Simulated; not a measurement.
All-electron atom: Rg in [Rn] 5f14 6d10 7s1 (a chosen configuration; the ground configuration is not known).

Method: Dirac Kohn-Sham, AM05, spin-unpolarised, spherical densities, finite nucleus; Fermi nuclear charge, rms radius 6.05 fm (estimated from 0.836 A^(1/3) + 0.57 fm); computed with a radial shooting solver on a logarithmic mesh with Libxc functionals.

Energy parts (hartree):
| part | energy |
|---|---|
| total | -46176.6694 |
| kinetic | 65200.2985 |
| electron-nucleus | -127255.3551 |
| Hartree | 16547.8588 |
| exchange-correlation | -669.4715 |

Orbitals (lengths in bohr, moments of r in powers of bohr; r(max) is where P^2 peaks):
| orbital | occ. | eigenvalue (hartree) | r(max) | small-component weight |
|---|---|---|---|---|
| 1s1/2 | 2 | -6856.999 | 0.005417 | 2.01e-01 |
| 2s1/2 | 2 | -1386.616 | 0.03528 | 4.95e-02 |
| 2p1/2 | 2 | -1351.523 | 0.02313 | 5.02e-02 |
| 2p3/2 | 4 | -973.5049 | 0.03496 | 3.81e-02 |
| 3s1/2 | 2 | -370.1839 | 0.1015 | 1.74e-02 |
| 3p1/2 | 2 | -352.7788 | 0.09226 | 1.75e-02 |
| 3p3/2 | 4 | -261.6195 | 0.1152 | 1.39e-02 |
| 3d3/2 | 4 | -233.9857 | 0.08712 | 1.38e-02 |
| 3d5/2 | 6 | -218.2083 | 0.09277 | 1.30e-02 |
| 4s1/2 | 2 | -104.8391 | 0.2247 | 6.75e-03 |
| 4p1/2 | 2 | -96.30376 | 0.2188 | 6.69e-03 |
| 4p3/2 | 4 | -70.43641 | 0.2610 | 5.30e-03 |
| 4d3/2 | 4 | -57.05152 | 0.2470 | 5.07e-03 |
| 4d5/2 | 6 | -52.82940 | 0.2579 | 4.78e-03 |
| 4f5/2 | 6 | -35.23749 | 0.2109 | 4.43e-03 |
| 4f7/2 | 8 | -34.00019 | 0.2155 | 4.31e-03 |
| 5s1/2 | 2 | -26.70969 | 0.4481 | 2.55e-03 |
| 5p1/2 | 2 | -22.90477 | 0.4522 | 2.44e-03 |
| 5p3/2 | 4 | -15.53648 | 0.5321 | 1.88e-03 |
| 5d3/2 | 4 | -9.97291 | 0.5508 | 1.64e-03 |
| 5d5/2 | 6 | -8.92439 | 0.5736 | 1.52e-03 |
| 5f5/2 | 6 | -2.40502 | 0.6214 | 1.08e-03 |
| 5f7/2 | 8 | -2.19061 | 0.6342 | 1.04e-03 |
| 6s1/2 | 2 | -4.58997 | 0.8942 | 7.36e-04 |
| 6p1/2 | 2 | -3.24453 | 0.9405 | 6.41e-04 |
| 6p3/2 | 4 | -1.77042 | 1.139 | 4.23e-04 |
| 6d3/2 | 4 | -0.30077 | 1.396 | 2.20e-04 |
| 6d5/2 | 6 | -0.19975 | 1.492 | 1.81e-04 |
| 7s1/2 | 1 | -0.30804 | 2.158 | 9.57e-05 |
| 7p1/2 | 0 | -0.08438 | 2.683 | 4.77e-05 |

The highest occupied level is 6d5/2 at -5.435 eV. The electron density at the nucleus is 3.188e+07 e/bohr^3. The density falls to 0.001 e/bohr^3 at r = 4.36 bohr.

The run behind this took 0.3 s of wall time on one thread (processor not recorded).
